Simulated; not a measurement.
Input file:

```yaml
crystal:
  periodic: [false, false, false]
  atoms:
    - { symbol: B, position_ang: [0.2322, -0.2345, -0.3808] }
    - { symbol: O, position_ang: [-1.2593, 0.4005, -1.0379] }
    - { symbol: O, position_ang: [0.5022, -0.9445, -1.4031] }
    - { symbol: H, position_ang: [-0.605, -0.4187, -1.772] }
    - { symbol: C, position_ang: [0.7088, 0.2041, 1.0393] }
    - { symbol: H, position_ang: [-2.0609, 0.0628, -0.6364] }
    - { symbol: H, position_ang: [1.775, 0.0331, 1.1581] }
    - { symbol: H, position_ang: [0.1959, -0.3599, 1.8158] }
    - { symbol: H, position_ang: [0.511, 1.2572, 1.2169] }
basis:
  gaussian: { orbitals: def2-SVP }
hamiltonian:
  xc: pbe
  dispersion: d4
relax:
  f_tol: 0.15
  max_steps: 25
  restrain:
    - { distance: [3, 1], at: 2.27, k: 30.0 }
    - { distance: [0, 1], at: 1.5, k: 30.0 }
    - { distance: [3, 2], at: 0.97, k: 30.0 }
output:
  orbitals: {}
```

Run as:

```bash
$ dft run input.yaml --threads 2 --pin off --max-ram 3072MiB --backend cpu --events-out ev --progress --plain --runs-dir out
```

Hardware: 2 threads of Intel(R) Xeon(R) Platinum 8488C (Sapphire Rapids) (shared host).

Roughly how long does this run take, and how much memory?

8.1 s, with a peak of 0.15 GiB, for 8 ionic steps.
